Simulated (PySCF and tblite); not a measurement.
Computed ¹H and ¹³C shifts (ppm) of 5 molecules with 8 carbons each, averaged over conformers at 298.15 K: GIAO PBE0/pcSseg-1 on GFN2-xTB geometries, unscaled, against TMS (¹H), TMS (¹³C) at the same level; H on other atoms than carbon is left out (PySCF, tblite).

P. ¹H: 3.86 (1H), 3.43 (3H), 2.02 (1H), 1.99 (1H), 1.91 (1H), 1.82 (1H), 1.72 (1H), 1.15 (1H), 0.51 (1H), 0.45 (1H), 0.38 (1H), 0.29 (1H) ¹³C: 87.2 (1C), 59.1 (1C), 46.5 (1C), 37.6 (1C), 35.8 (1C), 22.4 (1C), 19.7 (1C), 12.5 (1C)
Q. ¹H: 5.77 (2H), 5.74 (2H), 2.08 (4H), 1.81 (6H) ¹³C: 139.3 (2C), 133.4 (2C), 38.5 (2C), 22.2 (2C)
R. ¹H: 5.20 (1H), 2.48 (2H), 1.94 (2H), 1.94 (2H), 1.85 (2H), 1.80 (1H), 1.54 (2H), 1.43 (1H) ¹³C: 100.8 (1C), 45.6 (2C), 44.7 (2C), 39.2 (2C), 29.9 (1C)
S. ¹H: 6.03 (2H), 5.35 (2H), 5.31 (2H), 1.98 (2H), 1.11 (6H) ¹³C: 151.5 (2C), 121.5 (2C), 48.5 (2C), 20.1 (2C)
T. ¹H: 5.85 (1H), 5.20 (1H), 5.10 (1H), 2.30 (2H), 1.95 (3H), 1.89 (3H), 0.99 (3H) ¹³C: 156.4 (1C), 152.2 (1C), 128.8 (1C), 117.4 (1C), 25.8 (1C), 24.3 (1C), 17.0 (1C), 16.4 (1C)

The molecules:
1. C₈H₁₃F, SMILES F[C@H]1C[C@H]2CCC[C@H]2C1
2. C₈H₁₄, SMILES C/C=C/CC/C=C/C
3. C₈H₁₄, SMILES C=C(C)/C(=C/C)CC
4. C8H14, SMILES C=C[C@@H](C)[C@H](C)C=C
5. C8H14O, SMILES CO[C@@H]1CCC2(CC2)C1

Task: Which spectrum belongs to which molecule?

Result: P is 5; Q is 2; R is 1; S is 4; T is 3.

Assigned:
1. [F:1][C@H:2]1[CH2:3][C@H:4]2[CH2:5][CH2:6][CH2:7][C@H:8]2[CH2:9]1: ¹³C: 100.8 (C2), 45.6 (C4/C8), 44.7 (C3/C9), 39.2 (C5/C7), 29.9 (C6) ppm.
2. [CH3:1]/[CH:2]=[CH:3]/[CH2:4][CH2:5]/[CH:6]=[CH:7]/[CH3:8]: ¹³C: 139.3 (C3/C6), 133.4 (C2/C7), 38.5 (C4/C5), 22.2 (C1/C8) ppm.
3. [CH2:1]=[C:2]([CH3:3])/[C:4](=[CH:5]/[CH3:6])[CH2:7][CH3:8]: ¹³C: 156.4 (C2), 152.2 (C4), 128.8 (C5), 117.4 (C1), 25.8 (C7), 24.3 (C3), 17.0 (C6), 16.4 (C8) ppm.
4. [CH2:1]=[CH:2][C@@H:3]([CH3:4])[C@H:5]([CH3:6])[CH:7]=[CH2:8]: ¹³C: 151.5 (C2/C7), 121.5 (C1/C8), 48.5 (C3/C5), 20.1 (C4/C6) ppm.
5. [CH3:1][O:2][C@@H:3]1[CH2:4][CH2:5][C:6]2([CH2:7][CH2:8]2)[CH2:9]1: ¹³C: 87.2 (C3), 59.1 (C1), 46.5 (C9), 37.6 (C5), 35.8 (C4), 22.4 (C6), 19.7 (C8), 12.5 (C7) ppm.

Unscaled shifts at such levels can be off by 15 ppm or more for ¹³C and 0.8 ppm for ¹H.

For scale, the study of F[C@H]1C[C@H]2CCC[C@H]2C1 took 2.7 min on 1 thread of Arm Neoverse V1, shared host (rough), launched as `OMP_NUM_THREADS=1 python ens_run.py task.json out`.
